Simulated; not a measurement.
In IV, 46 electrons, occupied as [Kr] 4d9 5s1 (not the ground configuration).

Method: Dirac Kohn-Sham, PBE, spin-unpolarised, spherical densities, finite nucleus; open shells fill j = l - 1/2 first; Fermi nuclear charge, rms radius 4.6156 fm; computed with a radial shooting solver on a logarithmic mesh with Libxc functionals.

Energy parts (eV):
part                       energy
total                 -160017.777
kinetic                168139.262
electron-nucleus      -386691.600
Hartree                 62855.828
exchange-correlation    -4321.267

Orbitals (lengths in bohr, moments of r in powers of bohr; r(90%) holds 90 % of the orbital's charge):
1s1/2: occ. 2; eigenvalue (eV) -27771.73; r(90%) 0.0534; <r^2> 0.001195; small-component weight 3.23e-02
2s1/2: occ. 2; eigenvalue (eV) -4188.258; r(90%) 0.199; <r^2> 0.01941; small-component weight 6.82e-03
2p1/2: occ. 2; eigenvalue (eV) -3908.306; r(90%) 0.178; <r^2> 0.01445; small-component weight 6.84e-03
2p3/2: occ. 4; eigenvalue (eV) -3697.433; r(90%) 0.185; <r^2> 0.01577; small-component weight 6.54e-03
3s1/2: occ. 2; eigenvalue (eV) -824.2486; r(90%) 0.513; <r^2> 0.1389; small-component weight 1.96e-03
3p1/2: occ. 2; eigenvalue (eV) -711.2708; r(90%) 0.511; <r^2> 0.1339; small-component weight 1.90e-03
3p3/2: occ. 4; eigenvalue (eV) -673.1696; r(90%) 0.527; <r^2> 0.1426; small-component weight 1.82e-03
3d3/2: occ. 4; eigenvalue (eV) -473.3844; r(90%) 0.509; <r^2> 0.1235; small-component weight 1.70e-03
3d5/2: occ. 6; eigenvalue (eV) -465.5769; r(90%) 0.514; <r^2> 0.1260; small-component weight 1.68e-03
4s1/2: occ. 2; eigenvalue (eV) -155.1081; r(90%) 1.22; <r^2> 0.8065; small-component weight 5.20e-04
4p1/2: occ. 2; eigenvalue (eV) -118.0202; r(90%) 1.31; <r^2> 0.9133; small-component weight 4.62e-04
4p3/2: occ. 4; eigenvalue (eV) -111.2640; r(90%) 1.36; <r^2> 0.9733; small-component weight 4.38e-04
4d3/2: occ. 4; eigenvalue (eV) -53.3149; r(90%) 1.72; <r^2> 1.464; small-component weight 3.03e-04
4d5/2: occ. 5; eigenvalue (eV) -52.3821; r(90%) 1.74; <r^2> 1.498; small-component weight 2.97e-04
5s1/2: occ. 1; eigenvalue (eV) -35.1177; r(90%) 3.12; <r^2> 5.277; small-component weight 9.33e-05
5p1/2: occ. 0; eigenvalue (eV) -26.8695; r(90%) 3.61; <r^2> 6.974; small-component weight 7.15e-05
5p3/2: occ. 0; eigenvalue (eV) -26.0654; r(90%) 3.70; <r^2> 7.356; small-component weight 6.83e-05
5d3/2: occ. 0; eigenvalue (eV) -15.4075; r(90%) 5.11; <r^2> 13.99; small-component weight 4.06e-05
5d5/2: occ. 0; eigenvalue (eV) -15.3149; r(90%) 5.14; <r^2> 14.17; small-component weight 4.04e-05

The highest occupied level is 5s1/2 at -35.118 eV. The density falls to 0.001 e/bohr^3 at r = 3.38 bohr. Summed over all electrons, <r^2> = 28.46 bohr^2, which gives a Langevin (diamagnetic) susceptibility term of -22.5 x 10^-6 cm^3/mol. The electron density at the nucleus is 1.748e+05 e/bohr^3.

Timing: the run behind this took 0.12 s of wall time on one thread (processor not recorded).
